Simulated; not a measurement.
Fr V, 83 electrons, occupied as [Hg] 6p3. All-electron calculation, scalar-relativistic Kohn-Sham, MS2 meta-GGA, spin-polarised, spherical densities, finite nucleus; open shells are filled with parallel spins first (spin-orbit coupling, left out, can overturn this in heavy ions); meta-GGA in the generalised Kohn-Sham scheme; Fermi nuclear charge, rms radius 5.6951 fm. Program: a radial shooting solver on a logarithmic mesh with Libxc functionals.

Normalised radial functions P(r) = r R(r), r in bohr:

r            5p up    6s up  6s down
0.0005753   0.0016   0.0345   0.0356
0.0007735   0.0026   0.0426   0.0439
0.00104     0.0042   0.0521   0.0537
0.001398    0.0068   0.0630   0.0650
0.00188     0.0110   0.0752   0.0775
0.002527    0.0177   0.0879   0.0905
0.003398    0.0283   0.0998   0.1028
0.004532    0.0443   0.1085   0.1118
0.006093    0.0692   0.1110   0.1144
0.008192    0.1061   0.1022   0.1053
0.01101     0.1575   0.0763   0.0786
0.01481     0.2234   0.0290   0.0299
0.01991     0.2961  -0.0387  -0.0399
0.02677     0.3530  -0.1137  -0.1172
0.03599     0.3519  -0.1649  -0.1699
0.04838     0.2392  -0.1477  -0.1522
0.06505    -0.0130  -0.0328  -0.0337
0.08746    -0.3335   0.1417   0.1461
0.1176     -0.5062   0.2390   0.2463
0.1568     -0.2942   0.1170   0.1205
0.2108      0.2866  -0.1846  -0.1904
0.2835      0.7238  -0.3332  -0.3432
0.3811      0.4276  -0.0543  -0.0551
0.5124     -0.4979   0.4024   0.4151
0.6889     -1.2276   0.4368   0.4474
0.9262     -1.1854  -0.1200  -0.1290
1.245      -0.6530  -0.7540  -0.7717
1.674      -0.2119  -0.9138  -0.9160
2.251      -0.0397  -0.6083  -0.5901
3.026      -0.0035  -0.2241  -0.2177
4.069      -0.0001  -0.0417  -0.0420
5.471      0.0000  -0.0033  -0.0036

5p up: eigenvalue -184.79 eV, 3 radial nodes at r = 0.0642, 0.184, 0.442 bohr, <r> = 0.847 bohr, 90 % of the charge inside 1.21 bohr. 6s up: eigenvalue -67.312 eV, 5 radial nodes at r = 0.0170, 0.0690, 0.177, 0.394, 0.880 bohr, <r> = 1.70 bohr, 90 % of the charge inside 2.40 bohr. 6s down: eigenvalue -64.112 eV, 5 radial nodes at r = 0.0170, 0.0690, 0.177, 0.394, 0.878 bohr, <r> = 1.68 bohr, 90 % of the charge inside 2.38 bohr.

Time and hardware: the calculation behind this took 0.36 s (wall time) on one thread (processor not recorded).
